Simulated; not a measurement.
Reactions of ClF2GeHO (`[OH][Ge]([F])([F])[Cl]`).

Program: an electronic-structure code. Geometries: PBE0-D4/def2-TZVP. ΔE: electronic, gas phase. CCSD(T)/CBS is the MP2 limit (def2-TZVPP, def2-QZVPP) plus CCSD(T) − MP2 in def2-TZVPP, frozen cores. This one scheme is used for every species, atoms too. Functionals use def2-TZVPP. No spin–orbit coupling; open shells (•) take unrestricted orbitals. Spin–orbit coupling would lower the free atoms: a little for Cl. Elements past krypton have def2 core potentials. For Br, Ga, Ge, Ta outer-core shells are correlated without core-valence functions, so the limit isn't a true one: a few kJ/mol of doubt a bond, and 10 to 20 or more in all where bonds break to atoms. Scalar relativity is left out up to krypton. Each species was taken in one conformer, which may not be the lowest.

```csv
reaction,B2PLYP (kJ/mol),CCSD(T)/CBS(def2) (kJ/mol)
`[OH][Ge]([F])([F])[Cl]` + `[CH3][Ta]([NH2])(=[O])[F]` → `[OH][Ge]([F])([F])[F]` + `[CH3][Ta]([NH2])(=[O])[Cl]`,15,13
`[OH][Ge]([F])([F])[Cl]` + H₂S → `[OH][Ge]([F])([F])[SH]` + HCl,18,15
`[OH][Ge]([F])([F])[Cl]` → Cl• + `[OH][Ge]([F])[F]`•,397,426
`[OH][Ge]([F])([F])[Cl]` + NH₃ → `[NH2][Ge]([OH])([F])[Cl]` + H–F,39,29
`[OH][Ge]([F])([F])[Cl]` + H₂ → `[OH][GeH]([F])[F]` + HCl,38,39
`[OH][Ge]([F])([F])[Cl]` → `[F][Ge][Cl]` + `OF`,551,564
`[OH][Ge]([F])([F])[Cl]` + CH₄ → `[CH3][Ge]([OH])([F])[Cl]` + H–F,59,44
`[OH][Ge]([F])([F])[Cl]` + `[F][Ga]([Cl])[Br]` → `[OH][Ge]([F])([Cl])[Cl]` + `[F][Ga]([F])[Br]`,29,30
`[OH][Ge]([F])([F])[Cl]` → F₂ + `[OH][Ge][Cl]`,692,703
`[OH][Ge]([F])([F])[Cl]` + HCl → `[OH][Ge]([F])([Cl])[Cl]` + H–F,-2,-10
```

Largest T1 diagnostic: 0.020, for `[CH3][Ta]([NH2])(=[O])[F]`.

Wall times of runs on species here (2 to 10 atoms): PBE0-D4/def2-TZVPP single point (22 runs), 0.05 to 12 s each on 2 to 4 threads; PBE0-D4/def2-TZVP vibrational analysis (22 runs), 0.15 s to 3.3 min each on 2 to 4 threads, plus one NVIDIA H100 GPU for one of the runs. They ran on various AMD EPYC, Arm Neoverse and Intel Xeon processors (where recorded). Some hosts and some GPUs were shared, so the times are rough. The program was a development build.
